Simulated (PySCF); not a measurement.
C2H9AlClN (SMILES CNC.[AlH2][Cl]), singlet, at a GFN2-xTB geometry (such geometries of metal compounds can be far from the true shape), atoms displaced at random by about 0.03 Å a coordinate; R2SCAN/STO-3G, gradient (PySCF).

Input for PySCF:
```python
from pyscf import gto, scf, dft

mol = gto.M(
    atom='''
Al   -0.48357657   -0.84136331   -0.54169794
H     0.51418129   -1.86675875   -0.37635046
H    -1.96017999   -1.04166688   -0.16500723
Cl   -0.17033015    0.57848661   -2.03782550
C     1.37835318    0.70660561    1.15739146
N     0.01727790    0.23633530    1.18199748
C    -0.27251846   -0.63505293    2.32324764
H     1.71153993    1.14306082    2.13159857
H     2.00926626   -0.14055303    0.96990055
H     1.49338226    1.47465752    0.39124359
H    -0.64403209    1.04981168    1.32655404
H    -0.05872850   -0.20388458    3.34304460
H     0.39731646   -1.51743022    2.18717806
H    -1.26404069   -0.98604745    2.31294050
''',
    basis='sto-3g',
    verbose=4,
)

mf = dft.RKS(mol)
mf.xc = 'r2scan'
mf.grids.level = 1
mf.kernel()
g = mf.nuc_grad_method()
g.grid_response = False
grad = g.kernel()
```

The log (banner, timings and long lists left out):

```
PySCF version 2.14.0

[INPUT] verbose = 4
[INPUT] num. atoms = 14
[INPUT] num. electrons = 58
[INPUT] charge = 0
[INPUT] spin (= nelec alpha-beta = 2S) = 0
[INPUT] symmetry False subgroup None
[INPUT] Mole.unit = angstrom
[INPUT] Symbol           X                Y                Z      unit          X                Y                Z       unit  Magmom
[...]
nuclear repulsion = 292.666012732364
number of shells = 28
number of NR pGTOs = 126
number of NR cGTOs = 42
basis = sto-3g
ecp = {}

******** <class 'pyscf.dft.rks.RKS'> ********
method = RKS
initial guess = minao
damping factor = 0
level_shift factor = 0
DIIS = <class 'pyscf.scf.diis.CDIIS'>
diis_start_cycle = 1
diis_space = 8
diis_damp = 0
SCF conv_tol = 1e-09
SCF conv_tol_grad = None
SCF max_cycles = 50
direct_scf = True
direct_scf_tol = 1e-13
XC library pyscf.dft.libxc version 7.1.2
    S. Lehtola, C. Steigemann, M. J. T. Oliveira, and M. A. L. Marques,  SoftwareX 7, 1–5 (2018)
XC functionals = r2scan
    J. W. Furness, A. D. Kaplan, J. Ning, J. P. Perdew, and J. Sun,  J. Phys. Chem. Lett. 11, 8208–8215 (2020)
    J. W. Furness, A. D. Kaplan, J. Ning, J. P. Perdew, and J. Sun,  J. Phys. Chem. Lett. 11, 9248–9248 (2020)
    J. W. Furness, A. D. Kaplan, J. Ning, J. P. Perdew, and J. Sun,  J. Phys. Chem. Lett. 11, 8208–8215 (2020)
    J. W. Furness, A. D. Kaplan, J. Ning, J. P. Perdew, and J. Sun,  J. Phys. Chem. Lett. 11, 9248–9248 (2020)
radial grids:
    Treutler-Ahlrichs [JCP 102, 346 (1995); DOI:10.1063/1.469408] (M4) radial grids

becke partition: Becke, JCP 88, 2547 (1988); DOI:10.1063/1.454033
pruning grids: <function nwchem_prune>
grids dens level: 1
symmetrized grids: False
atomic radii adjust function: <function treutler_atomic_radii_adjust>
small_rho_cutoff = 0
Set gradient conv threshold to 3.16228e-05
Initial guess from minao.
tot grids = 50400
init E= -829.079201406433
[...]
cycle= 1 E= -829.363028190205  delta_E= -0.284  |g|= 0.281  |ddm|= 4.16
[...]
cycle= 2 E= -829.382884984044  delta_E= -0.0199  |g|= 0.201  |ddm|= 0.918
[...]
cycle= 3 E= -829.396781745891  delta_E= -0.0139  |g|= 0.0363  |ddm|= 0.357
[...]
cycle= 4 E= -829.397143520446  delta_E= -0.000362  |g|= 0.0095  |ddm|= 0.0568
[...]
cycle= 5 E= -829.397171751618  delta_E= -2.82e-05  |g|= 0.000756  |ddm|= 0.0143
[...]
cycle= 6 E= -829.397172009121  delta_E= -2.58e-07  |g|= 8.62e-05  |ddm|= 0.00165
[...]
cycle= 7 E= -829.397172012725  delta_E= -3.6e-09  |g|= 1.75e-05  |ddm|= 0.000229
[...]
cycle= 8 E= -829.397172012876  delta_E= -1.51e-10  |g|= 3.01e-06  |ddm|= 4.3e-05
[...]
Extra cycle  E= -829.397172012879  delta_E= -2.96e-12  |g|= 2.67e-06  |ddm|= 8.17e-06
converged SCF energy = -829.397172012879

******** <class 'pyscf.grad.rks.Gradients'> for <class 'pyscf.dft.rks.RKS'> ********
unit = Eh/Bohr
grid_response = False
--------------- RKS gradients ---------------
         x                y                z
0 Al     0.0355326765    -0.0209406834    -0.0304531886
1 H    -0.0198128849     0.0210583978     0.0011672522
2 H    -0.0137511210     0.0002058795     0.0073481171
3 Cl    -0.0023262134    -0.0026328357     0.0016336434
4 C    -0.0405310793    -0.0344923579    -0.0286959678
5 N     0.0685782120    -0.0099904674     0.0248844872
6 C    -0.0601003858     0.0294030114    -0.0424306750
7 H     0.0061146126     0.0022133425     0.0064151375
8 H    -0.0169168999     0.0173693185     0.0100817142
9 H    -0.0013206821    -0.0017906255     0.0102907457
10 H    -0.0062645408    -0.0040958533     0.0098527250
11 H     0.0007563217    -0.0012708449     0.0187797771
12 H     0.0072755639    -0.0048639316    -0.0069488861
13 H     0.0439277221     0.0097572162     0.0062969035
----------------------------------------------
```
